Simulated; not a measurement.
A set of 12 reactions (isomerisation), with CCSD(T)/CBS values in kJ/mol:

```json
{"reaction": "`FCB1N[SiH2]1` → `FC1NB[SiH2]1`", "ΔE": "12.2"}
{"reaction": "`C[SiH](S)S` → `SC[SiH2]S`", "ΔE": "123.2"}
{"reaction": "`C=NC(C)(O)F` → `C=NC(F)OC`", "ΔE": "73.5"}
{"reaction": "`FC1=CCC1F` → `C=C(F)C(=C)F`", "ΔE": "-41.8"}
{"reaction": "`COC#CN` → `CC1=C(O)N1`", "ΔE": "43.3"}
{"reaction": "`C/C(=C/F)CO` → `FC1CCOC1`", "ΔE": "-37.5"}
{"reaction": "`CO[SiH2]OC` → `CC[SiH](O)O`", "ΔE": "-152.8"}
{"reaction": "`C=C(O)C=N` → `CC(=N)C=O`", "ΔE": "-1.7"}
{"reaction": "`FC1=CCC1F` → `CC#CC(F)F`", "ΔE": "1.4"}
{"reaction": "`NC(=S)CF` → `N/C=C(/F)S`", "ΔE": "79.5"}
{"reaction": "`FC1=CCC1F` → `FC1=CC(F)C1`", "ΔE": "-9.6"}
{"reaction": "`CC1=NC1` → `C=C=NC`", "ΔE": "-27.3"}
```

Isolated molecules relaxed with PBE0-D4/def2-TZVP; ΔE leaves out vibrations. CCSD(T)/CBS adds triple-zeta CCSD(T) − MP2 to the extrapolated MP2 energy (def2 sets, frozen cores). Double bonds are as drawn, so ΔE can hold a change between cis and trans. DFT in def2-TZVPP. B3LYP here is the variant with VWN-RPA as its local correlation; programs differ in this. Each species was taken in one conformer, which may not be the lowest. Close contacts that the SMILES don't draw, and that count in the energies: Si···N 2.41 Å in `FC1NB[SiH2]1`.

Task: Give the mean, mean absolute and largest difference (level minus CCSD(T)/CBS, kJ/mol) for: r2SCAN-D4, PBE0-D4, B3LYP-D4, B2PLYP, PBE, PBE0, B3LYP, HF/def2-TZVPP, MP2/def2-TZVPP, SCS-MP2/def2-TZVPP, CCSD/def2-TZVPP, CCSD(T)/def2-TZVPP, HF/CBS(def2), MP2/CBS(def2). (Best estimate.)

Result: Computed: 
| level | mean | mean absolute | largest |
| --- | --- | --- | --- |
| r2SCAN-D4 | -0.7 | 5.0 | -11.9 |
| PBE0-D4 | 0.8 | 5.3 | 18.3 |
| B3LYP-D4 | -1.4 | 8.3 | -21.7 |
| B2PLYP | -0.8 | 7.0 | -13.2 |
| PBE | -0.5 | 5.2 | -11.0 |
| PBE0 | 0.9 | 5.0 | 16.0 |
| B3LYP | -1.2 | 9.7 | -22.4 |
| HF/def2-TZVPP | 0.3 | 14.1 | 42.0 |
| MP2/def2-TZVPP | 0.5 | 4.4 | -8.2 |
| SCS-MP2/def2-TZVPP | -0.1 | 4.7 | -11.3 |
| CCSD/def2-TZVPP | -0.2 | 3.0 | 8.3 |
| CCSD(T)/def2-TZVPP | -0.5 | 1.9 | -5.1 |
| HF/CBS(def2) | 0.5 | 13.9 | 41.1 |
| MP2/CBS(def2) | 1.0 | 4.8 | -10.8 |

The largest T1 diagnostic in the set is 0.016, for `NC(=S)CF` (customary mark 0.02).

CCSD(T)/CBS is a level of theory with its own doubt, and the functionals carry their triple-zeta basis error, so these figures describe this set and don't rank the functionals.

Wall times of runs on species here (9 to 13 atoms): PBE0-D4/def2-TZVPP single point (22 runs), 0.85 to 7 s each; r2SCAN-D4/def2-TZVPP single point (22 runs), 1.4 to 9.5 s each; B3LYP-D4/def2-TZVPP single point (22 runs), 1.4 to 10 s each; PBE0-D4/def2-TZVP relaxation (22 runs), 9 to 53 s each; PBE0-D4/def2-TZVP vibrational analysis (18 runs), 64 s to 4.8 min each; CCSD(T)/def2-TZVPP single point (22 runs), 26 s to 8.5 min each. They ran on 2 to 4 threads of various AMD EPYC, Arm Neoverse and Intel Xeon processors (where recorded). Some hosts were shared, so the times are rough. The program was a development build.
